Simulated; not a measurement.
The numbers below are computed, except where a source is named.
Task: All-electron atom: Ra2+ in [Xe] 4f14 5d9.5 6s2 6p6 6d0.5 (fractional occupations, a model configuration). Level of theory: Dirac Kohn-Sham, RPBE, spin-unpolarised, spherical densities, point nucleus; open shells fill j = l - 1/2 first (a radial shooting solver on a logarithmic mesh with Libxc functionals). Some entries of the table are withheld. Estimate them.

| orbital | occ. | eigenvalue (eV) | <1/r> (bohr^-1) |
|---|---|---|---|
| 1s1/2 | 2 | (1) | 113.8 |
| 2s1/2 | 2 | -19114.99 | 28.50 |
| 2p1/2 | 2 | -18399.88 | 28.39 |
| 2p3/2 | 4 | -15323.41 | 21.65 |
| 3s1/2 | 2 | -4753.753 | 10.40 |
| 3p1/2 | 2 | -4430.474 | 10.30 |
| 3p3/2 | 4 | -3730.096 | 8.523 |
| 3d3/2 | 4 | (2) | 8.426 |
| 3d5/2 | 6 | (3) | 8.052 |
| 4s1/2 | 2 | -1179.363 | 4.445 |
| 4p1/2 | 2 | -1035.991 | 4.331 |
| 4p3/2 | 4 | -857.6960 | 3.720 |
| 4d3/2 | 4 | -627.6237 | 3.534 |
| 4d5/2 | 6 | -594.5180 | 3.403 |
| 4f5/2 | 6 | -293.3948 | 3.113 |
| 4f7/2 | 8 | -285.1609 | 3.063 |
| 5s1/2 | 2 | -258.4647 | 1.930 |
| 5p1/2 | 2 | -205.1646 | 1.816 |
| 5p3/2 | 4 | -165.8888 | 1.594 |
| 5d3/2 | 4 | (4) | 1.361 |
| 5d5/2 | 5.5 | (5) | 1.313 |
| 6s1/2 | 2 | -49.2519 | 0.7982 |
| 6p1/2 | 2 | -34.7624 | 0.6995 |
| 6p3/2 | 4 | -28.6681 | 0.6140 |
| 7s1/2 | 0 | -13.2261 | 0.3212 |
| 6d3/2 | 0.5 | -12.7246 | 0.4134 |
| 6d5/2 | 0 | -12.2526 | 0.3985 |
| 5f5/2 | 0 | -10.2091 | 0.6787 |
| 5f7/2 | 0 | -9.8475 | 0.6576 |

Result: 
(1) 1s1/2 eigenvalue (eV): -104044.2
(2) 3d3/2 eigenvalue (eV): -3212.286
(3) 3d5/2 eigenvalue (eV): -3067.131
(4) 5d3/2 eigenvalue (eV): -88.5302
(5) 5d5/2 eigenvalue (eV): -82.8932

Timing: the run behind this took 0.24 s of wall time on one thread (processor not recorded).
